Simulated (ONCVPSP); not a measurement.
Wu-Cohen ONCV dataset for thorium (Th), scalar-relativistic all-electron reference.

ONCVPSP 4.0.1 input, shortened (lines: element, Z, core and valence counts, functional; n l f; lmax; l rc ep ncon nbas qcut; lloc lpopt rc5 dvloc0; l nproj debl; icmod fcfact rcfact), Wu-Cohen, scalar-relativistic:

```
  Th 90.00   13    4  -118130      upf
    1    0    2.00
    2    0    2.00
    2    1    6.00
    3    0    2.00
    3    1    6.00
    3    2   10.00
    4    0    2.00
    4    1    6.00
    4    2   10.00
    4    3   14.00
    5    0    2.00
    5    1    6.00
    5    2   10.00
    6    0    2.00
    6    1    6.00
    6    2    2.00
    7    0    1.00
    3
    0    0.65    0.00    4    9   21.30
    1    1.90    0.00    5   10    3.90
    2    4.00    0.00    3    8    3.80
    3    4.20    0.41    4    7    3.00
    4    3    0.40    0.00
    0    2    1.70
    1    3    3.00
    2    2    1.10
    3    1    2.40
    3    4.75    1.05
```

All-electron outer shells of the reference configuration (Wu-Cohen, scalar-relativistic, ld1.x):

```tsv
shell	level (eV)	outermost node (bohr)	outermost maximum (bohr)
6s	-51.96	0.81	1.40
6p	-29.35	0.92	1.67
7s	-9.50	1.81	3.36
6d	-8.68	1.12	2.40
```

(1) Does the generator finish with these settings?

Results:

(1) No. ONCVPSP 4.0.1 stopped with "ERROR pspot: first pseudo wave function has node, program will stop": the optimised pseudo-wave of the first projector has a node, so the radial equation cannot be inverted for a potential. The 6s radius of 0.65 bohr lies inside the outermost node of the all-electron wave at 0.81 bohr. It happened in the s channel.

Run time: the ONCVPSP run behind this lasted 0.45 s of wall time on one thread (processor not recorded).
